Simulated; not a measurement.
Trend from Ne4+ to Rn4+: ionisation energy by Delta-SCF between NIST ground configurations, and size. All-electron calculation, non-relativistic Kohn-Sham, BLYP, spin-polarised, spherical densities, point nucleus; open shells are filled with parallel spins first (spin-orbit coupling, left out, can overturn this in heavy ions). Program: a radial shooting solver on a logarithmic mesh with Libxc functionals.

\begin{tabular}{lrrrrrrrr}
species & configuration & configuration of the ion & IE (eV) & NIST (eV) & kind & -e(HOMO) (eV) & outermost & <r> outermost (bohr) \\ \hline
Ne4+ & [He] 2s2 2p2 & [He] 2s2 2p1 & 127.15 & 126.25 & exp. & 112.03 (2p) & 2s & 0.774 \\
Ar4+ & [Ne] 3s2 3p2 & [Ne] 3s2 3p1 & 74.707 & 74.8 & semi-emp. & 66.697 (3p) & 3p & 1.33 \\
Kr4+ & [Ar] 3d10 4s2 4p2 & [Ar] 3d10 4s2 4p1 & 63.918 & 64.7 & semi-emp. & 57.224 (4p) & 4p & 1.60 \\
Xe4+ & [Kr] 4d10 5s2 5p2 & [Kr] 4d10 5s2 5p1 & 53.697 & 54.1 & semi-emp. & 48.196 (5p) & 5p & 1.96 \\
Rn4+ & [Hg] 6p2 & [Hg] 6p1 & 49.519 & 53 & theory & 44.492 (6p) & 6p & 2.15 \\
\end{tabular}

Reference values: NIST Atomic Spectra Database (exp. = measured, semi-emp. = semi-empirical, theory = theoretical value adopted there). Relativity is left out here, which matters for elements this heavy. Open shells are spherical and high-spin; term and fine-structure splittings are not resolved.

Cost: 10 timed runs behind this took 0.06 to 0.24 s of wall time each (median 0.13 s), on one thread (processor not recorded).
